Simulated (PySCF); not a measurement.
**Tm(OCH3)3(H2O) at several levels of theory**

Computed with PySCF 2.14.0 (density fitting, no spin-orbit coupling) at the geometry relaxed with PBE0:

```xyz
19
Tm(OCH3)3(H2O) (singlet in the valence; each metal's 4f electrons, 12 of them, lie in its core potential, out of spins and levels)
Tm    0.1544   -0.1544   -0.0111
O     1.1090    1.3485    0.9785
C     1.8447    2.2321    1.7322
H     2.6366    2.7346    1.1395
H     1.2165    3.0357    2.1699
H     2.3545    1.7364    2.5833
O    -1.3485   -1.1090    0.9785
C    -2.2321   -1.8447    1.7322
H    -2.7346   -2.6366    1.1395
H    -1.7364   -2.3545    2.5833
H    -3.0357   -1.2165    2.1699
O     1.2204   -1.2204   -1.3697
C     1.9952   -1.9952   -2.1990
H     1.7914   -1.7914   -3.2700
H     3.0798   -1.8211   -2.0449
H     1.8211   -3.0798   -2.0449
O    -1.3541    1.3541   -1.0982
H    -1.1999    2.2943   -0.9407
H    -2.2943    1.1999   -0.9407
```

```tsv
level	basis	state	HOMO (eV)	gap (eV)	charge on Tm1 (e)	population of f-type functions on Tm1 (polarisation alone where 4f lies in the core)	dipole about the centre of mass (D)	largest force component (eV/Å)
PBE0	Tm lcecp-1-SVP with ECP58, O def2-SVP, C def2-SVP, H def2-SVP	singlet	-6.54	6.00	1.08	0.07	4.45	0.01
r2SCAN	the same	singlet	-5.33	4.59	1.04	0.07	4.44	0.14
B3LYP	the same	singlet	-6.28	5.38	0.99	0.07	4.46	0.18
```

In the lcecp rows the 4f levels are missing from HOMO and gap, and the state counts the valence alone.

Charges are Mulliken's, which hang on the basis. The relaxation used the grid (50, 194), these runs (75, 302) or, all-electron (x2c bases, spin-free X2C Hamiltonian), (99, 590).

What does PBE0 with Tm lcecp-1-TZVP with ECP58, O def2-TZVP, C def2-TZVP, H def2-TZVP give here?

state singlet, HOMO (eV) -6.69, gap (eV) 5.85, charge on Tm1 (e) 1.56, population of f-type functions on Tm1 (polarisation alone where 4f lies in the core) 0.08, dipole about the centre of mass (D) 4.46, largest force component (eV/Å) 0.33. Time: 40 s on 4 threads of Intel(R) Xeon(R) Platinum 8488C (Sapphire Rapids), with other jobs on the host, from free ions and atoms.

In the first row's basis the gap widens with exact exchange: 4.6 eV for r2SCAN (none); 5.4 to 6.0 eV for B3LYP, PBE0 (a fixed share).

No frequency check is given that shows the relaxed geometry to be a minimum. An lcecp potential fixes the number of 4f electrons, so in runs with it no electron can move into or out of that shell.
